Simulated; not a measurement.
Results of a calculation; reference values are marked as such.
Task: Pa XLIV, configuration [Kr] 4d9.75 4f2 5p0.25 (fractional occupations, a model configuration). Level of theory: Dirac Kohn-Sham, PBE, spin-unpolarised, spherical densities, finite nucleus; open shells are shared between the two j in proportion to 2j + 1; Fermi nuclear charge, rms radius 5.6995 fm (a radial shooting solver on a logarithmic mesh with Libxc functionals). Some entries of the table are withheld. Estimate them.

| orbital | occ. | eigenvalue (hartree) | <r> (bohr) | r(max) (bohr) |
|---|---|---|---|---|
| 1s1/2 | 2 | -4207.788 | 0.01388 | 0.008290 |
| 2s1/2 | 2 | -838.5820 | 0.05750 | 0.04938 |
| 2p1/2 | 2 | -811.5104 | 0.04661 | (1) |
| 2p3/2 | 4 | -678.2982 | 0.05669 | (2) |
| 3s1/2 | 2 | -261.4427 | 0.1489 | 0.1390 |
| 3p1/2 | 2 | -249.1355 | (3) | 0.1287 |
| 3p3/2 | 4 | -218.1258 | (4) | 0.1460 |
| 3d3/2 | 4 | -198.5000 | (5) | 0.1124 |
| 3d5/2 | 6 | -192.1610 | (6) | 0.1170 |
| 4s1/2 | 2 | -110.4912 | 0.3088 | 0.3011 |
| 4p1/2 | 2 | -104.9594 | 0.3049 | (7) |
| 4p3/2 | 4 | -95.58752 | 0.3335 | (8) |
| 4d3/2 | 3.9 | -86.84689 | 0.3229 | 0.3097 |
| 4d5/2 | 5.85 | -84.97758 | 0.3308 | 0.3177 |
| 4f5/2 | 0.857143 | -74.30392 | (9) | 0.2598 |
| 4f7/2 | 1.14286 | -73.74782 | (10) | 0.2630 |
| 5s1/2 | 0 | -59.96049 | 0.5504 | 0.5593 |
| 5p1/2 | 0.0833333 | -57.37449 | 0.5541 | 0.5629 |
| 5p3/2 | 0.166667 | -53.68860 | 0.5926 | 0.6058 |
| 5d3/2 | 0 | -49.61364 | 0.5967 | 0.6094 |
| 5d5/2 | 0 | -48.86070 | 0.6068 | 0.6207 |
| 5f5/2 | 0 | -44.11580 | 0.6006 | 0.6081 |
| 5f7/2 | 0 | -43.88700 | 0.6047 | 0.6125 |
| 6p1/2 | 0 | -36.51553 | (11) | 0.9228 |
| 6p3/2 | 0 | -34.62573 | (12) | 0.9774 |

Result: 
(1) 2p1/2 r(max) (bohr): 0.03532
(2) 2p3/2 r(max) (bohr): 0.04413
(3) 3p1/2 <r> (bohr): 0.1398
(4) 3p3/2 <r> (bohr): 0.1575
(5) 3d3/2 <r> (bohr): 0.1359
(6) 3d5/2 <r> (bohr): 0.1411
(7) 4p1/2 r(max) (bohr): 0.2960
(8) 4p3/2 r(max) (bohr): 0.3255
(9) 4f5/2 <r> (bohr): 0.3031
(10) 4f7/2 <r> (bohr): 0.3066
(11) 6p1/2 <r> (bohr): 0.8701
(12) 6p3/2 <r> (bohr): 0.9178

Run time: the run behind this needed 0.13 s of wall time on one thread (processor not recorded).
